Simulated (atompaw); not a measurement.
radium: PAW (atompaw) pseudisation with PBEsol, scalar-relativistic reference atom.

| Property | Result |
| --- | --- |
| Element | Ra |
| Generator | atompaw 4.2.0.5 |
| Type | PAW |
| Functional | PBEsol |
| Relativity | scalar-relativistic |
| Frozen core | [Xe] 4f14 5d10 6s2 |
| Valence charge | 8 |
| Reference configuration | 6p6 6d0 7s2 7p0 |
| Partial waves | 7s (bound): rc 3.00 bohr; 7s channel at 3.9 Ry: rc 3.00 bohr; 6p (bound): rc 2.65 bohr; 7p (bound, empty): rc 3.00 bohr; 6d (bound, empty): rc 3.00 bohr; 6d channel at 3.5 Ry: rc 3.00 bohr |
| Local potential | bessel scheme, radius 2.35 bohr |
| Core correction | smooth core density matched at 2.65 bohr |
| Augmentation charge | gaussian compensation charge, radius 2.80 bohr; PAW radius 3.00 bohr; waves and projectors: custom polynom2 7 10 vanderbiltortho |

* Cutoffs needed: 25 Ry and 55 Ry (the cutoffs (Ry, on a coarse ladder) from which the occupation-weighted sum of valence levels, in a spherical-Bessel basis at the reference potential, stays within 10 and 1 mRy of its value at 400 Ry)
* Ghost test: ghost state, extra bound levels that the all-electron valence spectrum of the same l lacks: s at -10.3 eV; a true bound ghost makes a file unfit for plane-wave use (spherical-Bessel basis up to 400 Ry, 20 bohr box)
* Lowest eigenvalue of the overlap operator: 0.23 (s channel)
* Overlap eigenvalues printed by atompaw (projector basis): 0.00772, 1.61, 3.23, 88.5, 314, 5.13e+07
* Share of each valence orbital outside the PAW sphere: 7s 88 %, 6p 11 %, 7p 97 %, 6d 71 %

The atompaw run behind this needed 14 s (wall time) on one thread (processor not recorded).
